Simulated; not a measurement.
Two isomers of CH5FNSi: A = `C[N][SiH2]F`•, B = `C[SiH]([NH])F`•.

Program: an electronic-structure code. Geometries: PBE0-D4/def2-TZVP. ΔE: electronic, gas phase. CBS: MP2 limit from def2 TZ/QZ plus the TZ coupled-cluster correction, frozen cores. Functionals use def2-TZVPP. B3LYP here is the variant with VWN-RPA as its local correlation; programs differ in this. Open shells (•) are unrestricted, without spin–orbit coupling. Each species was taken in one conformer, which may not be the lowest.

A:

```xyz
9

C     0.015    0.980   -1.023
N     0.246   -0.373   -0.665
Si   -0.013   -0.993    0.920
F     0.307   -2.552    0.915
H    -0.078    1.096   -2.107
H    -0.850    1.448   -0.531
H     0.893    1.573   -0.718
H    -1.434   -0.829    1.323
H     0.915   -0.349    1.886
```

B:

Z-matrix (Å, degrees):
```
C
Si 1 1.852
H 1 1.092 2 110.9
H 1 1.092 2 110.3 3 -120.1
H 1 1.093 2 110.1 3 120.0
N 2 1.731 1 109.0 3 61.8
F 2 1.606 1 108.5 3 -62.7
H 2 1.485 1 113.1 3 179.0
H 6 1.020 2 117.9 1 -124.8
```

Problem. Which is lower in electronic energy at CCSD(T)/CBS, and by how much? (An estimate is asked.)

Solution. Computed: B, by 70.0 kJ/mol.

Problem. Give E(B) − E(A) in kJ/mol with B3LYP, B2PLYP, MP2/def2-TZVPP, CCSD(T)/def2-SVP, LDA (SPW92), PBE0-D4, PBE-D4. (Estimate.)

Solution. The program gave: B3LYP -61.7, B2PLYP -65.9, MP2/def2-TZVPP -74.3, CCSD(T)/def2-SVP -57.1, LDA (SPW92) -56.9, PBE0-D4 -65.8, PBE-D4 -62.2. None reverses the order clearly.

Problem. Does the order hold for the free energy at 298.15 K (harmonic terms from PBE0-D4)? (An estimate is asked.)

Solution. The program gave: Yes: G(B) − G(A) = -64.8 kJ/mol, for one conformer each. Modes under 60 cm⁻¹, often nearly free rotors, make the harmonic entropy too high.

Largest T1 diagnostic: 0.015.

From BLYP to BHLYP (50 % exact exchange), in def2-TZVPP and without D4, E(B) − E(A) moves by −6.0 kJ/mol. At CCSD(T), def2-SVP lies +12.9 kJ/mol from the extrapolated value and def2-TZVPP +0.9 kJ/mol.

Wall times of runs on species here (9 atoms): PBE-D4/def2-TZVPP single point (2 runs), 3.1 to 3.2 s each; PBE0-D4/def2-TZVPP single point (2 runs), 3.8 to 4 s each; CCSD(T)/def2-SVP single point (2 runs), 6.5 to 7.5 s each; PBE0-D4/def2-TZVP relaxation (2 runs), 18 to 30 s each; PBE0-D4/def2-TZVP vibrational analysis (2 runs), 69 to 72 s each; CCSD(T)/def2-TZVPP single point (2 runs), 2.9 to 3.5 min each. They ran on 4 threads of Arm Neoverse V2. The hosts were shared, so the times are rough. The program was a development build.
